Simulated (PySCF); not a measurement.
**A survey of 17O NMR shifts**

Theoretical values (PySCF): shieldings: GIAO PBE0/pcSseg-1, geometry: GFN2-xTB. No solvent, averaged over atoms made equivalent by symmetry, fast rotation or ring inversion, no relativistic terms, one conformer.

Shieldings were converted by a linear fit to measured shifts: 17O (scatter 10.7 ppm rms, 12.2 ppm with the 3 outliers that the fit left out vs liquid water, solution or neat liquid). Occasional misses reach two or three times the rms, and more in compound classes unlike the fitted ones.

Problem. Give the 17O shifts of `COC(=O)c1oc(OC)cp1`.

Solution. 
```tsv
compound	environment	δ (ppm)
[CH3:1][O:2][C:3](=[O:4])[c:5]1[o:6][c:7]([O:8][CH3:9])[cH:10][p:11]1	O4: ester carbonyl oxygen	320.9
[CH3:1][O:2][C:3](=[O:4])[c:5]1[o:6][c:7]([O:8][CH3:9])[cH:10][p:11]1	O6: aromatic ring oxygen	256.1
[CH3:1][O:2][C:3](=[O:4])[c:5]1[o:6][c:7]([O:8][CH3:9])[cH:10][p:11]1	O2: ester alkoxy oxygen	111.5
[CH3:1][O:2][C:3](=[O:4])[c:5]1[o:6][c:7]([O:8][CH3:9])[cH:10][p:11]1	O8: ether oxygen	64.0
```

Problem. Order these by 17O shift, lowest first.
A. CO[C@@H]([SiH3])[SiH2]P
B. N#C[C@@H]1CCC[C@@]2(F)O[C@@H]12
C. CC[C@@H]1C(=O)[C@@H](C#N)[C@@H]1F

Solution. A (-24.7 ppm, ether oxygen), B (41.0 ppm, ether oxygen), C (570.6 ppm, ketone oxygen).

Run times: 4 timed runs behind this (PBE0/pcSseg-1 NMR shielding; inputs of 17 to 18 atoms) needed 34 s to 2.9 min of wall time each, on one thread of Arm Neoverse N1 or Arm Neoverse V2 (where recorded). Some hosts were shared with other jobs.
